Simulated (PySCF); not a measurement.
A series of related molecules.

All values: PBE0/pcSseg-1 (PySCF) at GFN2-xTB geometries, gas phase, one conformer each.

**Question.** Rank by HOMO energy, lowest first.
A. `N#CCC(=O)[Si@@H](N)[SiH3]`
B. `CCOCC(=O)[Si@H](N)[SiH3]`
C. `N[Si@@H]([SiH3])C(=O)CO[SiH3]`
D. `N[Si@@H]([SiH3])C(=O)COC=O`
E. `NCCC(=O)[Si@H](N)[SiH3]`

**Answer.** A (-7.34 eV), C (-6.85 eV), D (-6.72 eV), B (-6.44 eV), E (-6.22 eV).

**Question.** Rank by the highest IAO charge on any atom, lowest value first.
A. `N[Si@@H]([SiH3])C(=O)CO[SiH3]`
B. `NCCC(=O)[Si@H](N)[SiH3]`
C. `N[Si@H]([SiH3])C(=O)CC[SiH3]`

**Answer.** B (+0.690 e), C (+0.705 e), A (+0.871 e).

All values together:

| SMILES | formula | μ (D) | HOMO (eV) | LUMO (eV) | lowest IAO charge (e) | highest IAO charge (e) | lowest Hirshfeld charge (e) | highest Hirshfeld charge (e) |
| --- | --- | --- | --- | --- | --- | --- | --- | --- |
| NCCC(=O)[Si@H](N)[SiH3] | C3H12N2OSi2 | 2.25 | -6.22 | -1.17 | -0.825 (N) | +0.690 (Si) | -0.316 (N) | +0.292 (Si) |
| CC(C)CC(=O)[Si@H](N)[SiH3] | C5H15NOSi2 | 1.01 | -6.40 | -1.15 | -0.826 (N) | +0.692 (Si) | -0.316 (N) | +0.293 (Si) |
| N[Si@H]([SiH3])C(=O)CC[SiH3] | C3H13NOSi3 | 2.76 | -6.79 | -1.45 | -0.822 (N) | +0.705 (Si) | -0.314 (N) | +0.302 (Si) |
| C/N=C\CC(=O)[Si@H](N)[SiH3] | C4H12N2OSi2 | 1.97 | -6.84 | -1.61 | -0.838 (N) | +0.696 (Si) | -0.320 (N) | +0.292 (Si) |
| N[Si@@H]([SiH3])C(=O)CO[SiH3] | C2H11NO2Si3 | 1.85 | -6.85 | -1.34 | -0.848 (N) | +0.871 (Si) | -0.324 (N) | +0.393 (Si) |
| C=CCC(=O)[Si@@H](N)[SiH3] | C4H11NOSi2 | 1.37 | -6.79 | -1.41 | -0.842 (N) | +0.697 (Si) | -0.322 (N) | +0.290 (Si) |
| CCOCC(=O)[Si@H](N)[SiH3] | C4H13NO2Si2 | 2.38 | -6.44 | -1.17 | -0.835 (N) | +0.698 (Si) | -0.322 (N) | +0.279 (Si) |
| CCCC(=O)[Si@@H](N)[SiH3] | C4H13NOSi2 | 1.60 | -6.76 | -1.06 | -0.843 (N) | +0.695 (Si) | -0.319 (N) | +0.290 (Si) |
| N#CCC(=O)[Si@@H](N)[SiH3] | C3H8N2OSi2 | 3.27 | -7.34 | -1.80 | -0.846 (N) | +0.699 (Si) | -0.314 (N) | +0.302 (Si) |
| C=CCCC(=O)[Si@H](N)[SiH3] | C5H13NOSi2 | 1.19 | -6.75 | -1.33 | -0.841 (N) | +0.703 (Si) | -0.320 (N) | +0.291 (Si) |
| N[Si@@H]([SiH3])C(=O)COC=O | C3H9NO3Si2 | 1.87 | -6.72 | -1.42 | -0.824 (N) | +0.689 (Si) | -0.317 (N) | +0.275 (Si) |
| CC#CCC(=O)[Si@H](N)[SiH3] | C5H11NOSi2 | 2.14 | -6.77 | -1.26 | -0.842 (N) | +0.700 (Si) | -0.323 (N) | +0.285 (Si) |

Conformers: `[NH2:1][CH2:2][CH2:3][C:4](=[O:5])[Si@H:6]([NH2:7])[SiH3:8]` with H–N1–C2–C3 61° and -58°, N1–C2–C3–C4 -175°, C2–C3–C4–O5 18°, C3–C4–Si6–N7 -155°, C4–Si6–N7–H -77° and 58°; `[CH3:1][CH:2]([CH3:3])[CH2:4][C:5](=[O:6])[Si@H:7]([NH2:8])[SiH3:9]` with C1–C2–C4–C5 71°, C2–C4–C5–O6 27°, C4–C5–Si7–N8 -158°, C5–Si7–N8–H 57° and -79°; `[NH2:1][Si@H:2]([SiH3:3])[C:4](=[O:5])[CH2:6][CH2:7][SiH3:8]` with H–N1–Si2–Si3 179° and 42°, N1–Si2–C4–O5 23°, Si2–C4–C6–C7 -154°, C4–C6–C7–Si8 -42°; `[CH3:1]/[N:2]=[CH:3]\[CH2:4][C:5](=[O:6])[Si@H:7]([NH2:8])[SiH3:9]` with N2–C3–C4–C5 100°, C3–C4–C5–O6 86°, C4–C5–Si7–N8 -151°, C5–Si7–N8–H -20° and -163°; `[NH2:1][Si@@H:2]([SiH3:3])[C:4](=[O:5])[CH2:6][O:7][SiH3:8]` with H–N1–Si2–Si3 -102° and 45°, N1–Si2–C4–O5 -15°, Si2–C4–C6–O7 5°, C4–C6–O7–Si8 -177°; `[CH2:1]=[CH:2][CH2:3][C:4](=[O:5])[Si@@H:6]([NH2:7])[SiH3:8]` with C1–C2–C3–C4 -105°, C2–C3–C4–O5 -94°, C3–C4–Si6–N7 161°, C4–Si6–N7–H 13° and 159°; `[CH3:1][CH2:2][O:3][CH2:4][C:5](=[O:6])[Si@H:7]([NH2:8])[SiH3:9]` with C1–C2–O3–C4 -179°, C2–O3–C4–C5 -172°, O3–C4–C5–O6 -173°, C4–C5–Si7–N8 -176°, C5–Si7–N8–H -82° and 55°; `[CH3:1][CH2:2][CH2:3][C:4](=[O:5])[Si@@H:6]([NH2:7])[SiH3:8]` with C1–C2–C3–C4 179°, C2–C3–C4–O5 -9°, C3–C4–Si6–N7 180°, C4–Si6–N7–H -24° and -172°; `[N:1]#[C:2][CH2:3][C:4](=[O:5])[Si@@H:6]([NH2:7])[SiH3:8]` with C2–C3–C4–O5 -114°, C3–C4–Si6–N7 -7°, C4–Si6–N7–H 168° and -54°; `[CH2:1]=[CH:2][CH2:3][CH2:4][C:5](=[O:6])[Si@H:7]([NH2:8])[SiH3:9]` with C1–C2–C3–C4 -119°, C2–C3–C4–C5 68°, C3–C4–C5–O6 54°, C4–C5–Si7–N8 -159°, C5–Si7–N8–H -16° and -160°; `[NH2:1][Si@@H:2]([SiH3:3])[C:4](=[O:5])[CH2:6][O:7][CH:8]=[O:9]` with H–N1–Si2–Si3 -40° and -177°, N1–Si2–C4–O5 -22°, Si2–C4–C6–O7 -38°, C4–C6–O7–C8 80°, C6–O7–C8–O9 -3°; `[CH3:1][C:2]#[C:3][CH2:4][C:5](=[O:6])[Si@H:7]([NH2:8])[SiH3:9]` with C3–C4–C5–O6 145°, C4–C5–Si7–N8 -152°, C5–Si7–N8–H -162° and -19°.

Cost: 12 timed runs behind this (PBE0/pcSseg-1 NMR shielding; inputs of 16 to 24 atoms) took 39 s to 1.8 min of wall time each (median 67 s), on one thread of various Arm Neoverse processors. The hosts were shared, so the times are rough.
